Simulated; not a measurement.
PBE against PBE0 for ZrF4. Each level is taken at its own relaxed geometries (where no basis is named, def2-TZVP with def2 ECPs; DFT functionals carry a dispersion term only where D3 is named).

The structure compared is the lowest at PBE0 among those that both levels reach and that pass the checks made (modes over 15 cm⁻¹, clear bonding, no singlet with degenerate open orbitals and, where defined, T1 under 0.022 for singlets or 0.03 for open shells and <S²> within 0.1 of the pure value). Its geometry at PBE:

```xyz
5

Zr    -0.0001    -0.0001    -0.0001
F      1.2506     0.8920    -1.1352
F      0.9326    -1.2045     1.1522
F     -1.2458    -0.9772    -1.0687
F     -0.9373     1.2897     1.0518
```
Charge 0, spin multiplicity 1.

| quantity | PBE | r2SCAN | B3LYP (VWN5) | PBE0 |
|---|---|---|---|---|
| mean F–Zr bond of the singlet (Å) | 1.910 | 1.900 | 1.907 | ? |
| highest mode of the singlet (cm⁻¹) | 662 | 682 | 674 | ? |
| harmonic zero-point energy of the singlet (kcal/mol) | 4.94 | 5.08 | 5.05 | ? |

Estimate the withheld PBE0 values from the levels shown.


- mean F–Zr bond of the singlet (Å), PBE0: 1.894
- highest mode of the singlet (cm⁻¹), PBE0: 686
- harmonic zero-point energy of the singlet (kcal/mol), PBE0: 5.13

PBE − PBE0: mean F–Zr bond of the singlet (Å) +0.016; highest mode of the singlet (cm⁻¹) -24; harmonic zero-point energy of the singlet (kcal/mol) -0.18.

Singlets are unrestricted at PBE, r2SCAN, B3LYP (VWN5), PBE0. Only some starts were tried; other isomers or loose complexes may lie lower. Multiplicity 3 is left out (unconverged or unlike at the two levels, or too high above the lowest end found). Multiplicity 5 is left out (unconverged or unlike at the two levels, or too high above the lowest end found). Modes are matched by rank, not by symmetry. 

PBE0 is itself an approximate functional, so these are differences between two approximations. Differences are taken before rounding.
Like structures have the same bonds, angles within 12° and torsions within 30°; open shells and d-metal species must also agree within 0.045 Å and 12 % in the top mode, and such a diatomic may not be both longer by over 0.015 Å and stiffer by over 3 % at one level, to screen out the grossest mismatches of electronic state.
Spin–orbit coupling is left out, which matters for heavy atoms.
Bonds are judged by distance (1.2 times the sum of covalent radii, 1.32 for bridging hydrogen, 1.5 where pieces are held stiffly; atoms across a flat four-ring of two O, N, S or halogen bridges, and doubly bridged s-block atoms, are not joined).
